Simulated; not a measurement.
The numbers below are computed, except where a source is named.
Species: the xenon ion Xe3+. Configuration: [Kr] 4d10 5s2 5p3. Level of theory: scalar-relativistic Kohn-Sham, HCTH/407, spin-polarised, spherical densities, finite nucleus; open shells are filled with parallel spins first (spin-orbit coupling, left out, can overturn this in heavy ions); Fermi nuclear charge, rms radius 4.7859 fm (a radial shooting solver on a logarithmic mesh with Libxc functionals).

Normalised radial functions P(r) = r R(r), r in bohr:

```
   r/bohr * 4p down (the largest magnitude, 1.3, reaches the edge; | marks zero)
  0.00192                             *
 0.002561                             *
 0.003415                             *
 0.004592                             *
 0.006124                             |*
 0.008168                             |*
  0.01089                             | *
  0.01465                             |  *
  0.01954                             |   *
  0.02606                             |     *
  0.03503                             |       *
  0.04672                             |         *
  0.06232                             |         *
  0.08312                             |       *
   0.1117                             |*
    0.149                     *       |
   0.1988              *              |
   0.2673               *             |
   0.3565                            *|
   0.4754                             |               *
   0.6341                             |                          *
   0.8526                             |                       *
    1.137                             |             *
    1.517                             |    *
    2.039                             |*
     2.72                             *
    3.627                             *
    4.838                             *
    6.505                             *
    8.675                             *
```

4p down: eigenvalue -176.07 eV, 2 radial nodes at r = 0.118, 0.364 bohr, <r> = 0.762 bohr, 90 % of the charge inside 1.11 bohr.

Time and hardware: the calculation behind this took 0.38 s of wall time on one thread (processor not recorded).
